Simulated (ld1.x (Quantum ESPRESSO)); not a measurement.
# Building the ultrasoft potential for Fe (PW91, scalar-relativistic).

The input file (ld1.x (Quantum ESPRESSO) 7.5):

```
&input
   title='Fe', zed=26., rel=1, dft='PW91', iswitch=3,
   config='[Ar] 3d6 4s1.5 4p0.5',
   nld=3, rlderiv=1.80, eminld=-9.0, emaxld=5.0, deld=0.04
 /
 &inputp
   pseudotype=3, tm=.true., lloc=-1, rcloc=1.00,
   nlcc=.true., rcore=0.55,
   which_augfun='PSQ', rmatch_augfun_nc=.true.,
   file_pseudopw='Fe.UPF', file_wfcaegen='ae.wfc', file_wfcncgen='nc.wfc', file_beta='beta', file_chi='chi', file_wfcusgen='us.wfc'
 /
6
3S  1  0   2.00   0.00  1.20  1.65  0.0
4S  2  0   1.50   0.00  1.20  1.65  0.0
3P  2  1   6.00   0.00  1.20  1.35  0.0
4P  3  1   0.50   0.00  1.20  1.35  0.0
3D  3  2   6.00   0.00  0.80  0.95  0.0
3D  3  2   0.00  -0.10  0.80  0.95  0.0
 &test
   configts(1)='3s2 3p6 3d6 4s1.5 4p0.5'
 /
```

Command:

```bash
ld1.x < Fe.in > Fe.out
```

Resulting log (shortened: banner, matrices, multipoles, cross overlaps and the repeated all-electron block are left out):

```
Program LD1 v.7.5
     --------------------------- All-electron run ----------------------------

     Fe
     scalar relativistic calculation

     atomic number is 26.00
     dft =PW91   lsd =0 sic =0 latt =0  beta=0.20 tr2=1.0E-14
     Exchange-correlation= PW91
                           (   1   4   2   2   0   0   0)
     mesh =1191 r(mesh) = 101.18024 a.u. xmin = -7.00 dx = 0.01250
     1 Ry =  13.60569312 eV, c = 137.03599908

     n l     nl                  e(Ry)          e(Ha)          e(eV)
     1 0     1S 1( 2.00)      -514.5996      -257.2998     -7001.4842
     2 0     2S 1( 2.00)       -60.3266       -30.1633      -820.7857
     2 1     2P 1( 6.00)       -51.4261       -25.7131      -699.6883
     3 0     3S 1( 2.00)        -6.9772        -3.4886       -94.9296
     3 1     3P 1( 6.00)        -4.4838        -2.2419       -61.0046
     3 2     3D 1( 6.00)        -0.6222        -0.3111        -8.4651
     4 0     4S 1( 1.50)        -0.4353        -0.2177        -5.9227
     4 1     4P 1( 0.50)        -0.1313        -0.0657        -1.7869

     final scf error:  1.5E-15 reached in  36 iterations

     Etot =   -2545.435737 Ry,   -1272.717869 Ha,  -34632.417508 eV

     Ekin =    2575.825383 Ry,    1287.912691 Ha,   35045.889698 eV
     Encl =   -6084.421302 Ry,   -3042.210651 Ha,  -82782.769068 eV
     Eh   =    1074.893695 Ry,     537.446847 Ha,   14624.673753 eV
     Exc  =    -111.733513 Ry,     -55.866757 Ha,   -1520.211890 eV

     normalization and overlap integrals

     s(1S/1S) =  1.000000  <r> =   0.0585  <r2> =    0.0046  r(max) =   0.0385
     s(2S/2S) =  1.000000  <r> =   0.2669  <r2> =    0.0841  r(max) =   0.2213
     s(2P/2P) =  1.000000  <r> =   0.2355  <r2> =    0.0682  r(max) =   0.1790
     s(3S/3S) =  1.000000  <r> =   0.8107  <r2> =    0.7590  r(max) =   0.6990
     s(3P/3P) =  1.000000  <r> =   0.8576  <r2> =    0.8683  r(max) =   0.7167
     s(3D/3D) =  1.000000  <r> =   1.1326  <r2> =    1.7292  r(max) =   0.7078
     s(4S/4S) =  1.000000  <r> =   2.9322  <r2> =   10.0024  r(max) =   2.3795
     s(4P/4P) =  1.000000  <r> =   4.3465  <r2> =   22.8821  r(max) =   3.2120

     ------------------------ End of All-electron run ------------------------

     --------------------- Generating US pseudopotential ---------------------

      Generating local potential from pseudized AE potential:
      Matching radius rcloc =   1.0000

      Local pseudo, rcloc= 0.992 Estimated cut-off energy=    25.12 Ry

      Computing core charge for nlcc:

       r > 0.55 : true rho core
       r < 0.55 : rho core = a sin(br)/r    a=   7.81  b=   5.04

      Integrated core pseudo-charge :   1.03
      Wfc-us  3S rcutus= 1.635  Estimated cut-off energy=    21.17 Ry
      Wfc-us  4S rcutus= 1.635  Estimated cut-off energy=    43.75 Ry
      Wfc-us  3P rcutus= 1.339  Estimated cut-off energy=    46.59 Ry
      Wfc-us  4P rcutus= 1.339  Estimated cut-off energy=    85.63 Ry
      Wfc-us  3D rcutus= 0.944  Estimated cut-off energy=   126.75 Ry
      Wfc-us  3D rcutus= 0.944  Estimated cut-off energy=   128.40 Ry

     Q pseudized with Bessel functions
     Expected ecutrho=     825.2585 due to l1=  2   l2=  2

     ------------------- End of pseudopotential generation -------------------

     Computing logarithmic derivative in   1.79620
     Computing logarithmic derivative in   1.79620
     Computing the partial wave expansion
     R is outside the sphere for l=    0 j= 0.00
     R is outside the sphere for l=    0 j= 0.00
     R is outside the sphere for l=    1 j= 0.00
     R is outside the sphere for l=    1 j= 0.00
     R is outside the sphere for l=    2 j= 0.00
     R is outside the sphere for l=    2 j= 0.00

     ---------------------- Testing the pseudopotential ----------------------

     Fe
     scalar relativistic calculation

     atomic number is 26.00   valence charge is 16.00
     dft =PW91   lsd =0 sic =0 latt =0  beta=0.20 tr2=1.0E-14
     mesh =1191 r(mesh) = 101.18024 xmin = -7.00 dx = 0.01250

     n l     nl             e AE (Ry)        e PS (Ry)    De AE-PS (Ry)
     1 0     3S   1( 2.00)       -6.97720       -6.97716       -0.00004
     2 1     3P   1( 6.00)       -4.48376       -4.48373       -0.00003
     3 2     3D   1( 6.00)       -0.62217       -0.62214       -0.00003
     2 0     4S   1( 1.50)       -0.43531       -0.43530       -0.00001
     3 1     4P   1( 0.50)       -0.13133       -0.13133       -0.00001

     eps = 7.1E-15  iter =  7

     Etot =   -2545.435737 Ry,   -1272.717869 Ha,  -34632.417508 eV
     Etotps =  -253.961769 Ry,    -126.980884 Ha,   -3455.325890 eV

     Ekin =     100.554740 Ry,      50.277370 Ha,    1368.116935 eV
     Encl =    -580.183315 Ry,    -290.091657 Ha,   -7893.796132 eV
     Ehrt =     213.856953 Ry,     106.928477 Ha,    2909.672080 eV
     Ecxc =     -29.866549 Ry,     -14.933274 Ha,    -406.355094 eV
     (Ecc =      -1.935259 Ry,      -0.967629 Ha,     -26.330535 eV)
     Epseu=      41.676401 Ry,      20.838200 Ha,     567.036322 eV

     ---------------------- End of pseudopotential test ----------------------
```

The ghost test of this file was not conclusive. Its overlap operator is not positive definite in a basis up to 400 Ry (lowest eigenvalue s -0.07, p -0.49), so the file is unfit for use: the generalised eigenproblem breaks down once the basis is large enough, and its test numbers describe a broken file.

Generation and configuration tests took about 2.1 s on one core of a shared server CPU.

Transferability test of the new file with ld1.x, input:

```
&input
   title='Fe', zed=26., rel=1, dft='PW91', iswitch=2,
   config='[Ar] 3d6 4s1.5 4p0.5'
 /
 &test
   file_pseudo='Fe.UPF', nconf=8,
   configts(1)='3s2 3p6 3d6 4s1.5 4p0.5',
   configts(2)='3s2 3p6 3d6 4s2 4p0',
   configts(3)='3s2 3p6 3d6 4s1 4p0',
   configts(4)='3s2 3p6 3d6 4s0 4p0',
   configts(5)='3s2 3p6 3d6 4s1.5 4p0',
   configts(6)='3s2 3p6 3d6.5 4s1.5 4p0',
   configts(7)='3s2 3p6 3d5 4s0 4p0',
   configts(8)='3s2 3p6 3d7 4s0 4p0'
 /
```

```bash
ld1.x < Fe.test.in > Fe.test.out
```

Pseudopotential blocks of its output, shortened (energy terms left out):

```
     ---------------------- Testing the pseudopotential ----------------------

     n l     nl             e AE (Ry)        e PS (Ry)    De AE-PS (Ry)
     1 0     3S   1( 2.00)       -6.97720       -6.97716       -0.00004
     2 1     3P   1( 6.00)       -4.48376       -4.48373       -0.00003
     3 2     3D   1( 6.00)       -0.62217       -0.62214       -0.00003
     2 0     4S   1( 1.50)       -0.43531       -0.43530       -0.00001
     3 1     4P   1( 0.50)       -0.13133       -0.13133       -0.00001

     eps = 8.9E-15  iter =  7

     Etot =   -2545.435737 Ry,   -1272.717869 Ha,  -34632.417508 eV
     Etotps =  -253.961768 Ry,    -126.980884 Ha,   -3455.325884 eV

     ---------------------- End of pseudopotential test ----------------------

          ---------------------- Testing the pseudopotential ----------------------

     n l     nl             e AE (Ry)        e PS (Ry)    De AE-PS (Ry)
     1 0     3S   1( 2.00)       -6.91010       -6.90990       -0.00019
     2 1     3P   1( 6.00)       -4.41647       -4.41636       -0.00012
     3 2     3D   1( 6.00)       -0.55709       -0.55681       -0.00028
     2 0     4S   1( 2.00)       -0.39304       -0.39307        0.00003
     3 1     4P   1( 0.00)       -0.10103       -0.10104        0.00000

     eps = 8.6E-15  iter = 21

     Etot =   -2545.584571 Ry,   -1272.792286 Ha,  -34634.442495 eV
     Etotps =  -254.110629 Ry,    -127.055314 Ha,   -3457.351231 eV
     dEtot_ae =      -0.148834 Ry
     dEtot_ps =      -0.148860 Ry,   Delta E=       0.000026 Ry

     ---------------------- End of pseudopotential test ----------------------

          ---------------------- Testing the pseudopotential ----------------------

     n l     nl             e AE (Ry)        e PS (Ry)    De AE-PS (Ry)
     1 0     3S   1( 2.00)       -7.53817       -7.53741       -0.00076
     2 1     3P   1( 6.00)       -5.04553       -5.04479       -0.00073
     3 2     3D   1( 6.00)       -1.17956       -1.17868       -0.00088
     2 0     4S   1( 1.00)       -0.91061       -0.91063        0.00002
     3 1     4P   1( 0.00)       -0.54340       -0.54354        0.00014

     eps = 4.0E-15  iter = 13

     Etot =   -2544.938437 Ry,   -1272.469219 Ha,  -34625.651397 eV
     Etotps =  -253.464426 Ry,    -126.732213 Ha,   -3448.559204 eV
     dEtot_ae =       0.497300 Ry
     dEtot_ps =       0.497342 Ry,   Delta E=      -0.000042 Ry

     ---------------------- End of pseudopotential test ----------------------

          ---------------------- Testing the pseudopotential ----------------------

     n l     nl             e AE (Ry)        e PS (Ry)    De AE-PS (Ry)
     1 0     3S   1( 2.00)       -8.26850       -8.26719       -0.00131
     2 1     3P   1( 6.00)       -5.77615       -5.77475       -0.00140
     3 2     3D   1( 6.00)       -1.89715       -1.89583       -0.00132
     2 0     4S   1( 0.00)       -1.49152       -1.49156        0.00003
     3 1     4P   1( 0.00)       -1.06149       -1.06192        0.00042

     eps = 2.7E-15  iter = 14

     Etot =   -2543.743958 Ry,   -1271.871979 Ha,  -34609.399679 eV
     Etotps =  -252.269844 Ry,    -126.134922 Ha,   -3432.306077 eV
     dEtot_ae =       1.691779 Ry
     dEtot_ps =       1.691925 Ry,   Delta E=      -0.000145 Ry

     ---------------------- End of pseudopotential test ----------------------

          ---------------------- Testing the pseudopotential ----------------------

     n l     nl             e AE (Ry)        e PS (Ry)    De AE-PS (Ry)
     1 0     3S   1( 2.00)       -7.21001       -7.20955       -0.00046
     2 1     3P   1( 6.00)       -4.71690       -4.71650       -0.00040
     3 2     3D   1( 6.00)       -0.85495       -0.85437       -0.00057
     2 0     4S   1( 1.50)       -0.64341       -0.64344        0.00003
     3 1     4P   1( 0.00)       -0.31104       -0.31110        0.00006

     eps = 5.1E-15  iter = 13

     Etot =   -2545.326295 Ry,   -1272.663148 Ha,  -34630.928473 eV
     Etotps =  -253.852319 Ry,    -126.926159 Ha,   -3453.836751 eV
     dEtot_ae =       0.109442 Ry
     dEtot_ps =       0.109449 Ry,   Delta E=      -0.000007 Ry

     ---------------------- End of pseudopotential test ----------------------

          ---------------------- Testing the pseudopotential ----------------------

     n l     nl             e AE (Ry)        e PS (Ry)    De AE-PS (Ry)
     1 0     3S   1( 2.00)       -6.72851       -6.72754       -0.00097
     2 1     3P   1( 6.00)       -4.24052       -4.23971       -0.00081
     3 2     3D   1( 6.50)       -0.40809       -0.40513       -0.00296
     2 0     4S   1( 1.50)       -0.35222       -0.35270        0.00048
     3 1     4P   1( 0.00)       -0.08272       -0.08319        0.00047

     eps = 6.9E-15  iter = 18

     Etot =   -2545.638715 Ry,   -1272.819358 Ha,  -34635.179164 eV
     Etotps =  -254.163864 Ry,    -127.081932 Ha,   -3458.075534 eV
     dEtot_ae =      -0.202978 Ry
     dEtot_ps =      -0.202096 Ry,   Delta E=      -0.000882 Ry

     ---------------------- End of pseudopotential test ----------------------

          ---------------------- Testing the pseudopotential ----------------------

     n l     nl             e AE (Ry)        e PS (Ry)    De AE-PS (Ry)
     1 0     3S   1( 2.00)       -9.64390       -9.65519        0.01128  !
     2 1     3P   1( 6.00)       -7.13321       -7.14243        0.00922  !
     3 2     3D   1( 5.00)       -3.18457       -3.20038        0.01580  !
     2 0     4S   1( 0.00)       -2.31320       -2.31440        0.00120
     3 1     4P   1( 0.00)       -1.79023       -1.78660       -0.00363

     eps = 9.7E-15  iter = 24

     Etot =   -2541.220971 Ry,   -1270.610485 Ha,  -34575.072689 eV
     Etotps =  -249.740081 Ry,    -124.870041 Ha,   -3397.886909 eV
     dEtot_ae =       4.214766 Ry
     dEtot_ps =       4.221687 Ry,   Delta E=      -0.006920 Ry

     ---------------------- End of pseudopotential test ----------------------

          ---------------------- Testing the pseudopotential ----------------------

     n l     nl             e AE (Ry)        e PS (Ry)    De AE-PS (Ry)
     1 0     3S   1( 2.00)       -7.14223       -7.14124       -0.00099
     2 1     3P   1( 6.00)       -4.66143       -4.66026       -0.00117
     3 2     3D   1( 7.00)       -0.85016       -0.84460       -0.00557  !
     2 0     4S   1( 0.00)       -0.79555       -0.79695        0.00140
     3 1     4P   1( 0.00)       -0.46689       -0.46896        0.00206

     eps = 2.8E-15  iter = 18

     Etot =   -2545.094968 Ry,   -1272.547484 Ha,  -34627.781109 eV
     Etotps =  -253.616649 Ry,    -126.808325 Ha,   -3450.630304 eV
     dEtot_ae =       0.340769 Ry
     dEtot_ps =       0.345119 Ry,   Delta E=      -0.004350 Ry

     ---------------------- End of pseudopotential test ----------------------
```
